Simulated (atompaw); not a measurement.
## Logarithmic derivatives: Am, PAW (atompaw)

Am, PAW, made with atompaw 4.2.0.5 (PBEsol, scalar-relativistic). Core [Xe] 4f14, reference 5d10 5f6 6s2 6p6 6d0 7s0 7p0 (charge +3). Waves: 6s (bound): rc 1.65 bohr; 7s (bound, empty): rc 3.00 bohr; 6p (bound): rc 2.75 bohr; 7p (bound, empty): rc 3.00 bohr; 5d (bound): rc 1.00 bohr; 6d (bound, empty): rc 3.00 bohr; 5f (bound): rc 3.00 bohr; 5f channel at -1.35 Ry: rc 3.00 bohr. Local part: troulliermartins scheme with l = 4 at -0.5 Ry, radius 2.70 bohr. Core correction: smooth core density matched at 1.90 bohr. Augmentation charge: sinc compensation charge, radius 2.35 bohr; PAW radius 3.00 bohr; waves and projectors: custom rrkj gramschmidtortho.

The phase is arctan(r·u′/u) with u = r·R(r), unwrapped; energies in Ry, scanned from -12 to 5 Ry. A pole is an energy at which the radial function vanishes at the test radius. The pseudo phase is shifted by a multiple of π to meet the all-electron one at the reference energy, and phase errors are pseudo minus all-electron; the curves can meet again beyond the range given. Levels narrower than the energy grid can be missing from the lists of poles.

Q: For each channel, where are the poles, and over which energies does the pseudopotential scatter like the atom?

A:

```
channel  radius (bohr)  reference energy (Ry)  poles, all-electron        poles, pseudo  unbroken range about the reference energy with phases within 0.05 rad  phase error 1 Ry above the reference energy (rad)
      s           3.01                  -1.67          -5.68, 0.46   -5.68, -0.04, 2.33                                                             below -0.2                                             -0.025
      p           3.01                  -1.20          -3.42, 2.29          -3.43, 1.21                                                             below -0.6                                             -0.079
      d           3.01                  -1.68  -10.22, -0.95, 4.97  -10.22, -0.95, 4.36                                                              below 1.0                                             -0.001
      f           3.01                  -2.17          -2.12, 2.08          -2.12, 1.53                                                             below -0.3                                             -0.000
```

Phases in the p channel:

| E (Ry) | all-electron | pseudo |
| --- | --- | --- |
| -12.00 | 1.464 | 1.463 |
| -11.52 | 1.462 | 1.460 |
| -11.04 | 1.458 | 1.457 |
| -10.56 | 1.455 | 1.454 |
| -10.08 | 1.452 | 1.450 |
| -9.60 | 1.448 | 1.446 |
| -9.12 | 1.443 | 1.442 |
| -8.64 | 1.438 | 1.437 |
| -8.16 | 1.433 | 1.431 |
| -7.68 | 1.427 | 1.425 |
| -7.20 | 1.419 | 1.417 |
| -6.72 | 1.411 | 1.409 |
| -6.24 | 1.400 | 1.398 |
| -5.76 | 1.386 | 1.384 |
| -5.28 | 1.368 | 1.365 |
| -4.80 | 1.339 | 1.336 |
| -4.32 | 1.280 | 1.275 |
| -3.84 | 0.900 | 0.890 |
| -3.36 | -1.614 | -1.615 |
| -2.88 | -1.747 | -1.749 |
| -2.40 | -1.818 | -1.820 |
| -1.92 | -1.900 | -1.902 |
| -1.44 | -2.039 | -2.040 |
| -0.96 | -2.374 | -2.376 |
| -0.48 | -3.348 | -3.410 |
| 0.00 | -4.178 | -4.253 |
| 0.48 | -4.450 | -4.525 |
| 0.96 | -4.569 | -4.658 |
| 1.44 | -4.638 | -4.763 |
| 1.92 | -4.684 | -4.907 |
| 2.40 | -4.720 | -5.416 |
| 2.88 | -4.752 | -7.260 |
| 3.36 | -4.784 | -7.617 |
| 3.84 | -4.818 | -7.721 |
| 4.32 | -4.862 | -7.775 |
| 4.80 | -4.926 | -7.810 |

Timing: the atompaw run behind this took 9.2 s of wall time on one thread (processor not recorded).
